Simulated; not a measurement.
Effect of the nuclear size on the californium ion Cf41+, [Kr] 4d10 4f11. Method: Dirac Kohn-Sham, BLYP, spin-unpolarised, spherical densities, finite nucleus; open shells are shared between the two j in proportion to 2j + 1; Fermi nuclear charge, rms radius 5.84 fm; computed with a radial shooting solver on a logarithmic mesh with Libxc functionals. The rms radius is varied about that value; shifts are against it.

rms radius (fm)	total energy shift (eV)	density at nucleus (e/bohr^3)	1s1/2 shift (meV)	2s1/2 shift (meV)	4s1/2 shift (meV)	4p1/2 shift (meV)	4f7/2 shift (meV)	5s1/2 (empty) shift (meV)	5p1/2 (empty) shift (meV)
5.154	-145	1.114e+07	-55100	-9940	-700	-74.4	14.0	-249	-27.5
5.5338	-65.8	1.063e+07	-25000	-4520	-318	-33.9	6.35	-113	-12.5
5.8435	0	1.025e+07	0.000	0.000	0.000	0.000	0.000	0.000	0.000
6.0539	45.4	1.002e+07	17300	3120	219	23.4	-4.38	78.2	8.65
7.2868	322	8.86e+06	123000	22100	1550	167	-31.1	554	61.6

Slopes of the eigenvalues against <r^2> in GHz/fm^2, as finite differences over the two radii next to the reference (eigenvalue slopes, not the field-shift constants of lines): 1s1/2 1700000, 2s1/2 306000, 4s1/2 21600, 4p1/2 2300, 4f7/2 -430, 5s1/2 (empty) 7680, 5p1/2 (empty) 849.

Run times: 5 timed runs behind this took 0.13 to 0.14 s of wall time each (median 0.13 s), on one thread (processor not recorded).
